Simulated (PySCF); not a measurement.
**How the electrostatic solvation energy scales with the dielectric constant**

System: H₃F₂GaSi, singlet, geometry from GFN2-xTB (such geometries of metal compounds can be far from the true shape). Level: PBE/6-31G in PySCF. Sums are taken with unrounded values, so a last digit can differ.

IEF-PCM at a fixed geometry gives E(solvent) - E(gas) = -9.18 kcal/mol in water (ε = 78.3553). Other solvents: tetrahydrofuran (ε = 7.4257), chloroform (ε = 4.7113), n-hexane (ε = 1.8819).

**Question.** Estimate the other solvents by scaling with f(ε) = (ε - 1)/(2ε + 1) (Onsager, for a dipole).

**Answer.** f = 0.4905 for water; each estimate is -9.18 × f(ε)/0.4905.
| solvent | f(ε) | estimate (kcal/mol) | IEF-PCM run (kcal/mol) |
|---|---|---|---|
| tetrahydrofuran | 0.4054 | -7.59 | -7.53 |
| chloroform | 0.3561 | -6.66 | -6.59 |
| n-hexane | 0.1851 | -3.46 | -3.39 |
The scaling leaves out higher multipoles, the cavity's shape and the solute's polarisation. Cavity and dispersion terms are in neither column.
